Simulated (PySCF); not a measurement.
The aim was a calculation of C2H2, triplet, at a GFN2-xTB geometry (a higher spin typed on purpose: for a closed-shell molecule this is an excited state) with TPSS/cc-pVDZ run with PySCF.

Here is a job for PySCF.
```python
from pyscf import gto, scf, dft

mol = gto.M(
    atom='''
C    -0.592790   -0.274676   -0.193828
C     0.592790    0.274676    0.193828
H    -1.432115    0.330966   -0.511362
H     1.432115   -0.330966    0.511362
''',
    basis='cc-pvdz',
    charge=0,
    spin=2,
    verbose=3,
)

mf = dft.UKS(mol)
mf.xc = 'tpss,'
mf.kernel()
```

It wrote (shortened):

```
converged SCF energy = -76.7789936834228  <S^2> = 2.0063352  2S+1 = 3.0042205
```

Q: Diagnose this run.

A: A comma was put behind the name, which keeps the exchange part alone. The run ends without an error, but with the wrong result: -76.77899 Eh against -77.19719 Eh for the correct input (262.4 kcal/mol). Sign: the functional in use is 'tpss,' in place of 'tpss'. <S^2> gives no warning (2.006 against 2.005). Mend: 'tpss'.
```diff
 mf = dft.UKS(mol)
-mf.xc = 'tpss,'
+mf.xc = 'tpss'
 mf.kernel()
```
